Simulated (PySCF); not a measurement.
Isomers of CH10N2OSi2. Method: TDDFT CAM-B3LYP/def2-SVPD, vertical, gas phase, core orbitals frozen in the response in PySCF. Geometries: GFN2-xTB; one conformer of each isolated species. Triplets are in the Tamm–Dancoff approximation.

A. `N[Si](N)(O)C[SiH3]`
B. `CN[SiH2]N[SiH2]O`
C. `CO[SiH2][SiH](N)N`
D. `CO[Si@@H](N)[SiH2]N`

Lowest singlet levels (six at most, fewer where fewer were computed) with oscillator strengths:

1. 231 nm (f 0.008); 201 nm (f 0.044); 194 nm (f 0.035); 191 nm (f 0.017); 182 nm (f 0.019); 178 nm (f 0.024); T1 4.86 eV
2. 211 nm (f 0.008); 199 nm (f 0.009); 190 nm (f 0.024); 181 nm (f 0.012); 176 nm (f 0.010); 171 nm (f 0.012); T1 5.51 eV
3. 190 nm (f 0.026); 178 nm (f 0.068); 163 nm (f 0.032); 158 nm (f 0.023); 154 nm (f 0.014); 153 nm (f 0.003); T1 6.25 eV
4. 204 nm (f 0.004); 187 nm (f 0.011); 186 nm (f 0.002); 182 nm (f 0.010); 176 nm (f 0.002); 170 nm (f 0.026); T1 5.82 eV

**Question.** Which spectrum belongs to which structure?

**Answer.** 1 = C, 2 = D, 3 = A, 4 = B.
- A: S1 at 6.52 eV, HOMO→LUMO (80%); Löwdin shares by element: HOMO nitrogen 74%, silicon 5% or more, hydrogen 4% or more (atoms not listed hold the other 17%); LUMO silicon 38%, oxygen 12%, hydrogen 7% or more (atoms not listed hold the other 43%); HOMO -8.83 and LUMO 0.72 eV.
- B: S1 at 6.07 eV, HOMO→LUMO+1 (67%), HOMO→LUMO (16%); Löwdin shares by element: HOMO nitrogen 57% or more, carbon 12%, silicon 10% or more, hydrogen 6% or more (atoms not listed hold the other 16%); LUMO silicon 28% or more, oxygen 27%, hydrogen 20% or more (atoms not listed hold the other 25%); HOMO -8.28 and LUMO 0.89 eV.
- C: S1 at 5.37 eV, HOMO→LUMO (96%); Löwdin shares by element: HOMO nitrogen 35% or more, silicon 30%, oxygen 12% (atoms not listed hold the other 23%); LUMO silicon 51%, hydrogen 8% or more, oxygen 6% (atoms not listed hold the other 35%); HOMO -8.20 and LUMO 0.46 eV.
- D: S1 at 5.89 eV, HOMO→LUMO (83%); Löwdin shares by element: HOMO nitrogen 41%, silicon 27% (atoms not listed hold the other 33%); LUMO silicon 39%, nitrogen 15% (atoms not listed hold the other 46%); HOMO -8.49 and LUMO 0.67 eV.

Without π bonds the low states are Rydberg-like; a valence basis with one diffuse set may place them up to an eV too high.

Run times: 4 timed runs behind this (TDDFT CAM-B3LYP/def2-SVPD; inputs of 16 atoms) took 32 to 76 s of wall time each, on one thread of Arm Neoverse N1 or Arm Neoverse V2. The hosts were shared with other jobs.
